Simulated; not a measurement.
# A basis-limit estimate, worked out

An elementary step of CH7BO3, singlet (CH₅BO₂ ([CH3][B]([OH])[OH]) + H₂O → BH₃O₃ ([OH][B]([OH])[OH]) + CH₄; bonds formed: B1–O6, C2–H5; bonds broken: B1–C2, H5–O6). “Start” is the structure reached by relaxing down from the saddle towards the reactants; PBE0-D4/def2-TZVP structures. The saddle:

```
atom    x (Å)    y (Å)    z (Å)
  B1  -0.4372   0.0363  -0.3254
  C2   0.7726  -0.4647   0.9544
  O3  -0.7252  -1.0121  -1.1929
  O4  -1.5189   0.6540   0.3065
  H5   0.8958   0.6009   0.0349
  O6   0.5192   1.1411  -0.9716
  H7   1.0672   0.1944   1.7783
  H8   1.6306  -1.0600   0.6339
  H9   0.0334  -1.1471   1.3735
 H10  -0.0095  -1.2216  -1.7931
 H11  -2.3453   0.2793  -0.0039
 H12   0.1173   1.9997  -0.7946
```

Program: an electronic-structure code. Basis: def2-TZVPP and def2-QZVPP. Cores are frozen in the correlated methods.

Energies in eV:

| quantity | saddle | start |
| --- | --- | --- |
| Hartree–Fock, triple zeta (X = 3) | -7928.94056 | -7931.53708 |
| Hartree–Fock, quadruple zeta (X = 4) | -7929.31267 | -7931.92588 |
| MP2 correlation, X = 3 | -28.60445 | -27.80539 |
| MP2 correlation, X = 4 | -30.73263 | -29.94967 |
| CCSD(T) correlation, X = 3 | -30.27495 | -29.56425 |

Work out the barrier at the basis limit: extrapolate Hartree–Fock as E(X) = E∞ + A exp(−7.88 √X) and the MP2 correlation as E(X) = E∞ + B X^−2.97 (the exponents that Neese and Valeev fitted for def2-TZVPP and QZVPP), then add CCSD(T) − MP2 in triple zeta.

Each step is linear, so take the differences first (saddle − start): Hartree–Fock 2.59652 (X = 3) and 2.61321 (X = 4); MP2 correlation -0.79906 and -0.78296; CCSD(T) correlation -0.71070.
Two points give E∞ = E(4) + w [E(4) − E(3)], with w = 1/(exp(7.88 (2 − √3)) − 1) = 0.1377 for Hartree–Fock and w = 1/((4/3)^2.97 − 1) = 0.7407 for the correlation.
Hartree–Fock: 2.61321 + 0.1377 × 0.01669 = 2.6155 eV.
MP2 correlation: -0.78296 + 0.7407 × 0.01610 = -0.7710 eV.
CCSD(T) − MP2: -0.71070 − (-0.79906) = 0.0884 eV.
Sum: 2.6155 + (-0.7710) + 0.0884 = 1.9329 eV, or 44.57 kcal/mol. Plain CCSD(T) in triple zeta gives 1.8858 eV, so the larger basis shifts the result by 0.0471 eV.

T1 diagnostic: at most 0.012.

The step is the kind of ligand exchange by which a precursor binds to a hydroxyl group, or is hydrolysed, in atomic layer deposition of oxides.

Labels in which every atom is bracketed show which atoms are joined, not bond orders.

For scale, one of the runs: CCSD(T)/def2-TZVPP, 253 basis functions, launched by `dft run in.yaml --threads 8 --pin off --events-out ev --progress --plain --max-ram 19148MiB`. Hardware: 8 CPU threads of an Arm Neoverse V2, shared host. Wall time 96 s; peak host memory 6.1 GiB.
